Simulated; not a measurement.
A set of 12 reactions (group exchange), with CCSD(T)/CBS values in kJ/mol:

| reaction | ΔE |
| --- | --- |
| `C#COC=N` + `C1[SiH2]S1` → `C#C[SiH]1CS1` + `N=CO` | -154.9 |
| `C[SiH2]C(O)(F)F` + `CO[B]([AlH2])[SiH3]` → `C[SiH2][B]([AlH2])[SiH3]` + `COC(O)(F)F` | 111.3 |
| `FC(F)O[SiH3]` + `COC(C)C` → `C[SiH2]OC(F)F` + `CCOC` | -36.4 |
| `C=[C]([AlH2])C(C)=N` + `CC(Cl)Cl` → `[AlH2][CH2]C(Cl)Cl` + `C=CC(C)=N` | -5.9 |
| `S[CH2][GeH3]` + `CC=S` → `S=CCCS` + GeH₄ | 24.5 |
| `BC(C)F` + `CCS[SiH2]C` → `BS[SiH2]C` + `CCC(C)F` | -130.5 |
| `CB(N)[SiH3]` + `CC1=CO1` → `[SiH3]C1=CO1` + `CB(C)N` | -69.4 |
| `[SiH3]OB(Cl)Cl` + `F[SiH](F)F` → `F[Si](F)(F)B(Cl)Cl` + `O[SiH3]` | 160.3 |
| `S[CH2][GeH3]` + `OBF` → `O[B](F)[GeH3]` + CH₃SH | -0.2 |
| `CO[SiH](S)Cl` + `O=CC[SiH](O)Cl` → `CO[Si@H](Cl)[Si@H](O)Cl` + `O=CCS` | 136.9 |
| `[F][Ti]([F])([Cl])[Br]` + `CC(C)=CCl` → `[F][Ti]([F])([Cl])[Cl]` + `CC(C)=CBr` | -3.7 |
| `CC(=O)O[Si](F)(OC(C)=O)OC(C)=O` + `COC(C)=O` → `CC(=O)O[Si](OC(C)=O)(OC(C)=O)OC(C)=O` + `CF` | 62.4 |

Computed with an electronic-structure code on PBE0-D4/def2-TZVP structures; ΔE is electronic, products minus reactants. CCSD(T)/CBS is the MP2 limit (def2-TZVPP, def2-QZVPP) plus CCSD(T) − MP2 in def2-TZVPP, frozen cores. This one scheme is used for every species. DFT in def2-TZVPP. B3LYP here is the variant with VWN-RPA as its local correlation; programs differ in this. For Br, Ge, Ti outer-core shells are correlated without core-valence functions, which leaves a few kJ/mol of doubt a bond. Scalar relativity is left out up to krypton. Each species was taken in one conformer, which may not be the lowest. Close contacts that the SMILES don't draw, and that count in the energies: Cl···Al 2.53 Å in `[AlH2][CH2]C(Cl)Cl`.

**Question.** Give the mean, mean absolute and largest difference (level minus CCSD(T)/CBS, kJ/mol) for: r2SCAN-D4, PBE0-D4, ωB97M-V, B2PLYP, r2SCAN, PBE0, B3LYP, SCS-MP2/def2-TZVPP, CCSD/def2-TZVPP, CCSD(T)/def2-TZVPP, HF/def2-QZVPP, MP2/def2-QZVPP, SCS-MP2/def2-QZVPP, MP2/CBS(def2). (Best estimate.)

**Answer.** The program gave:
```json
{"level": "r2SCAN-D4", "mean": "-1.4", "mean absolute": "4.5", "largest": "-9.8"}
{"level": "PBE0-D4", "mean": "-1.8", "mean absolute": "6.6", "largest": "13.1"}
{"level": "ωB97M-V", "mean": "0.7", "mean absolute": "3.5", "largest": "7.1"}
{"level": "B2PLYP", "mean": "1.7", "mean absolute": "2.8", "largest": "9.9"}
{"level": "r2SCAN", "mean": "-1.0", "mean absolute": "4.9", "largest": "-10.0"}
{"level": "PBE0", "mean": "-1.1", "mean absolute": "6.4", "largest": "13.0"}
{"level": "B3LYP", "mean": "1.9", "mean absolute": "5.5", "largest": "13.8"}
{"level": "SCS-MP2/def2-TZVPP", "mean": "0.8", "mean absolute": "4.0", "largest": "-13.4"}
{"level": "CCSD/def2-TZVPP", "mean": "0.1", "mean absolute": "2.4", "largest": "-6.4"}
{"level": "CCSD(T)/def2-TZVPP", "mean": "-0.2", "mean absolute": "2.1", "largest": "-4.2"}
{"level": "HF/def2-QZVPP", "mean": "4.4", "mean absolute": "7.7", "largest": "23.4"}
{"level": "MP2/def2-QZVPP", "mean": "0.4", "mean absolute": "5.0", "largest": "-19.4"}
{"level": "SCS-MP2/def2-QZVPP", "mean": "1.1", "mean absolute": "4.5", "largest": "-16.0"}
{"level": "MP2/CBS(def2)", "mean": "0.4", "mean absolute": "5.4", "largest": "-20.8"}
```

The largest T1 diagnostic in the set is 0.029, for `CC1=CO1` (customary mark 0.02).

CCSD(T)/CBS is a level of theory with its own doubt, and the functionals carry their triple-zeta basis error, so these figures describe this set and don't rank the functionals.

Wall-clock times of runs on species here (5 to 29 atoms): PBE0-D4/def2-TZVPP single point (47 runs), 0.35 to 16 s each on 2 to 11 threads, plus one NVIDIA H100 GPU for 4 of the runs; B97M-V/def2-TZVPP single point (35 runs), 0.9 to 46 s each on 2 to 11 threads, plus one NVIDIA H100 GPU for 2 of the runs; wB97M-V/def2-TZVPP single point (47 runs), 1.1 to 50 s each on 2 to 11 threads, plus one NVIDIA H100 GPU for 4 of the runs; PBE0-D4/def2-TZVP relaxation (47 runs), 2.5 s to 3.8 min each on 2 to 11 threads, plus one NVIDIA H100 GPU for 5 of the runs; CCSD(T)/def2-QZVPP single point (5 runs), 14 s to 9.2 min each on 2 to 4 threads; PBE0-D4/def2-TZVP vibrational analysis (33 runs), 7.5 s to 11 min each on 2 to 4 threads, plus one NVIDIA H100 GPU for one of the runs. They ran on various AMD EPYC, Arm Neoverse and Intel Xeon processors (where recorded). Some hosts and some GPUs were shared, so the times are rough. The program was a development build.
